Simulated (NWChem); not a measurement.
```json
[
 {"": "A", "SMILES": "O[SiH]", "formula": "SiH2O, singlet", "geometry optimised at": "PBE0/def2-SVP"},
 {"": "B", "SMILES": "C(Br)F", "formula": "CH2BrF", "geometry optimised at": "PBE0/def2-SVP"},
 {"": "C", "SMILES": "[InH]", "formula": "InH, singlet", "geometry optimised at": "PBE0/def2-SVP"},
 {"": "D", "SMILES": "FCCl", "formula": "CH2ClF", "geometry optimised at": "PBE0/def2-SVP"}
]
```

### Question
Rank by vertical ionisation energy (ΔSCF), lowest first, as NWChem gives it at B3LYP/def2-SVP; def2 core potentials past Kr.

### Answer
C (8.05 eV), A (9.18 eV), B (10.85 eV), D (11.43 eV)
